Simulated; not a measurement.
**One step, two centres**

Four-centre ligand exchange, with the central atom changed down its group and all else kept; in the first member these bonds form or tighten: B–O, C–H; these break or loosen: B–C, H–O.

Gas-phase electronic energies, without zero-point energy, by CCSD(T) at an estimated basis limit (MP2 extrapolated from triple and quadruple zeta, plus CCSD(T) − MP2 in triple zeta); the program, def2-TZVPP and QZVPP, frozen cores, on PBE0-D4/def2-TZVP structures. Extrapolation: Hartree–Fock as exp(−7.88 √X), correlation as X^−2.97. All energies, in kJ/mol, count from the separated reactants, without counterpoise correction; the start and end structures are the complexes reached by relaxing down from the saddle, and deeper ones may exist. Brackets give SMILES, or, where every atom is bracketed, only which atoms are joined. Steps whose reference was doubtful or whose search ended elsewhere are left out.

| reactants | products | start structure | saddle | end structure |
| --- | --- | --- | --- | --- |
| CH₅B ([BH2][CH3]) + CH₄O ([CH3][OH]) | CH₅BO ([BH2][O][CH3]) + CH₄ | -64.6 | 60.9 | -158.4 |
| CH₅Al ([CH3][AlH2]) + CH₄O ([CH3][OH]) | CH₅AlO ([CH3][O][AlH2]) + CH₄ | -97.0 | ? | -155.2 |

Task: What is the height of the saddle for CH₅Al ([CH3][AlH2]) + CH₄O ([CH3][OH])? (To be estimated.)

Result: The calculation gives: -13.8 kJ/mol relative to the separated reactants, the lower of the two; above its start structure the barrier is -13.8 − (-97.0) ≈ 83.1 kJ/mol.

Task: With the table complete: take k = (k_BT/h) exp(−E/k_BT), E being the saddle less the start structure. Which steps would take under a second at 473 K (200 °C)?

Result: k = 1 s⁻¹ needs E = k_BT ln(k_BT/h × 1 s) = 0.04076 eV × 29.9 = 1.22 eV = 118 kJ/mol. Zero-point energy and entropy, left out here, can move a barrier by 0.15 eV or more, so: clearly faster: CH₅Al ([CH3][AlH2]) + CH₄O ([CH3][OH]) (83.1); too close to call: CH₅B ([BH2][CH3]) + CH₄O ([CH3][OH]) (125.4) (barriers in kJ/mol). These are rates out of the complex; where it is weakly bound it falls apart first at this temperature, and the saddle's height above the separated reactants, with the entropy of meeting, sets the rate.

Task: For which rows does the start complex face a lower barrier to react than to fall apart again?

Result: Where the saddle lies below the separated reactants: CH₅Al ([CH3][AlH2]) + CH₄O ([CH3][OH]). In the others it is easier, by energy, to separate; entropy favours separation further in all rows.

Aluminium, larger and more positive than boron, binds the incoming molecule more strongly, and well and saddle both drop.

This is the kind of ligand exchange by which a precursor binds to a hydroxyl group, or is hydrolysed, in atomic layer deposition of oxides.

No T1 diagnostic of these runs exceeds 0.013.

For scale, one of the runs: CCSD(T)/def2-TZVPP, 261 basis functions, launched by `dft run in.yaml --threads 4 --pin off --events-out ev --progress --plain --max-ram 9574MiB`. Hardware: 4 CPU threads of an Arm Neoverse V2, shared host. Wall time 2.3 min; peak host memory 6.2 GiB.
